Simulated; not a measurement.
Np VI, configuration [Rn] 5f2 (the NIST ground configuration). Calculated with a radial shooting solver on a logarithmic mesh with Libxc functionals: Dirac Kohn-Sham, Slater X-alpha with alpha = 0.687, spin-unpolarised, spherical densities, point nucleus; open shells fill j = l - 1/2 first. Some entries of the table are withheld. Estimate them.

| orbital | occ. | eigenvalue (hartree) | <1/r> (bohr^-1) | r(max) (bohr) |
|---|---|---|---|---|
| 1s1/2 | 2 | -4370.900 | 125.5 | 0.007956 |
| 2s1/2 | 2 | -821.5410 | 31.77 | 0.04774 |
| 2p1/2 | 2 | -792.5711 | (1) | (2) |
| 2p3/2 | 4 | -644.0914 | (3) | (4) |
| 3s1/2 | 2 | -209.7196 | 11.54 | 0.1348 |
| 3p1/2 | 2 | -196.5557 | 11.43 | 0.1247 |
| 3p3/2 | 4 | -162.2428 | 9.156 | 0.1427 |
| 3d3/2 | 4 | -141.4841 | 9.063 | 0.1096 |
| 3d5/2 | 6 | -134.5627 | 8.611 | 0.1144 |
| 4s1/2 | 2 | -55.32915 | 4.947 | (5) |
| 4p1/2 | 2 | -49.38569 | 4.833 | 0.2957 |
| 4p3/2 | 4 | -40.37614 | 4.048 | 0.3306 |
| 4d3/2 | 4 | -30.93685 | 3.872 | 0.3180 |
| 4d5/2 | 6 | -29.28546 | 3.713 | 0.3281 |
| 4f5/2 | 6 | -16.86150 | 3.452 | 0.2779 |
| 4f7/2 | 8 | -16.42652 | 3.392 | 0.2822 |
| 5s1/2 | 2 | -13.98340 | 2.209 | 0.6206 |
| 5p1/2 | 2 | -11.64926 | 2.096 | 0.6377 |
| 5p3/2 | 4 | -9.46250 | 1.806 | 0.7098 |
| 5d3/2 | 4 | (6) | 1.589 | 0.7640 |
| 5d5/2 | 6 | (7) | 1.530 | 0.7873 |
| 6s1/2 | 2 | -3.69624 | 0.9664 | 1.296 |
| 6p1/2 | 2 | -2.97024 | 0.8744 | 1.398 |
| 6p3/2 | 4 | -2.54535 | 0.7637 | 1.568 |
| 5f5/2 | 2 | -2.07658 | 1.076 | 0.9793 |
| 5f7/2 | 0 | -2.03220 | 1.055 | 0.9958 |

Answer. 
(1) 2p1/2 <1/r> (bohr^-1): 31.65
(2) 2p1/2 r(max) (bohr): 0.03396
(3) 2p3/2 <1/r> (bohr^-1): 23.07
(4) 2p3/2 r(max) (bohr): 0.04304
(5) 4s1/2 r(max) (bohr): 0.2998
(6) 5d3/2 eigenvalue (hartree): -6.04005
(7) 5d5/2 eigenvalue (hartree): -5.71108

The run behind this needed 0.22 s of wall time on one thread (processor not recorded).
